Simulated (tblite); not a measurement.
C₆H₆BN.
SMILES with atom numbers: `[BH2:1][n:2]1[cH:3][cH:4][cH:5][c:6]1[C:7]#[CH:8]` (hydrogens: H9, H10 on B1; H11 on C3; H12 on C4; H13 on C5; H14 on C8)

Computed with GFN2-xTB (tblite), gas phase: L-BFGS steps from a force-field or distance-geometry start until the largest atomic force falls under 0.01 eV/Å.

Step 24: E = -544.5042 eV
```
atom  x, y, z in Å  |  force x, y, z in eV/Å
B1     -1.7465   -0.4083    0.9455    0.489   0.225  -0.069
N2     -0.5675   -0.5487    0.1631    0.208  -0.149  -0.099
C3     -0.0060   -1.7122   -0.3403   -0.055   0.060  -0.045
C4      1.1074   -1.4288   -1.0668    0.008   0.072   0.081
C5      1.3153   -0.0283   -0.9855   -0.120   0.070   0.119
C6      0.2815    0.4921   -0.2486   -0.138  -0.132   0.203
C7      0.1427    1.8066    0.2378    0.160   0.004   0.012
C8      0.1844    2.9080    0.7227   -0.063  -0.104  -0.065
H9     -2.1525    0.6950    1.0460   -0.059  -0.320   0.142
H10    -2.1770   -1.3455    1.5078   -0.078   0.128  -0.266
H11    -0.4299   -2.6852   -0.1845   -0.240   0.123   0.125
H12     1.7206   -2.1394   -1.5911   -0.011   0.089   0.055
H13     2.1501    0.5226   -1.3722   -0.055   0.015  -0.098
H14     0.1766    3.8714    1.1443   -0.045  -0.080  -0.094
```

Step 25: E = -544.5222 eV
```
atom  x, y, z in Å  |  force x, y, z in eV/Å
B1     -1.7350   -0.4076    0.9436    0.499  -0.162  -0.066
N2     -0.5555   -0.5486    0.1600    0.063  -0.056   0.017
C3      0.0020   -1.7087   -0.3438   -0.178  -0.004   0.025
C4      1.1155   -1.4301   -1.0694   -0.094   0.061   0.134
C5      1.3208   -0.0323   -0.9894   -0.139   0.220   0.157
C6      0.2915    0.4921   -0.2490   -0.228  -0.120   0.255
C7      0.1349    1.8018    0.2471    0.278   0.064  -0.062
C8      0.1829    2.9092    0.7186   -0.069  -0.132  -0.062
H9     -2.1467    0.6708    1.0713   -0.125   0.140   0.115
H10    -2.2027   -1.3358    1.4926    0.035   0.051  -0.296
H11    -0.4475   -2.6656   -0.1759   -0.168  -0.016   0.075
H12     1.7227   -2.1440   -1.5858    0.099   0.003  -0.047
H13     2.1442    0.5247   -1.3815    0.081   0.056  -0.149
H14     0.1721    3.8735    1.1396   -0.056  -0.105  -0.096
```

**Question.** Estimate the geometry and energy of step 26. (The exact step hangs on the optimiser's Hessian estimate; all steps are aligned on step 25, rigid shifts and turns removed.)

**Answer.** E = -544.5365 eV, largest force 0.467 eV/Å
```
atom  x, y, z in Å  |  force x, y, z in eV/Å
B1     -1.7220   -0.4087    0.9404    0.107   0.008   0.161
N2     -0.5484   -0.5522    0.1567   -0.049   0.025   0.105
C3      0.0084   -1.7095   -0.3446   -0.232  -0.064   0.044
C4      1.1214   -1.4303   -1.0676   -0.062   0.045   0.093
C5      1.3195   -0.0296   -0.9939   -0.066   0.162   0.115
C6      0.2913    0.4905   -0.2504   -0.138  -0.037   0.214
C7      0.1294    1.8000    0.2449    0.288   0.013  -0.094
C8      0.1772    2.9078    0.7139   -0.071  -0.075  -0.028
H9     -2.1138    0.6854    1.1215    0.022  -0.177   0.021
H10    -2.2437   -1.3404    1.4536    0.197   0.188  -0.379
H11    -0.4499   -2.6589   -0.1647   -0.128  -0.081   0.042
H12     1.7285   -2.1509   -1.5747    0.123   0.036  -0.071
H13     2.1393    0.5264   -1.3967    0.061   0.056  -0.123
H14     0.1619    3.8700    1.1394   -0.053  -0.100  -0.102
```

The energy changes by -0.0142 eV. The first-order estimate −F·Δx gives -0.0229 eV and the mean of the old and new forces, exact on a quadratic surface, -0.0139 eV. The step makes an angle of 75° with the force vector and moves no atom by more than 0.062 Å.

The cost below is that of the whole relaxation. Time: 0.32 s of wall time. Hardware: Arm Neoverse V2, one thread, shared host with 32 logical CPUs at a one-minute load of 24.
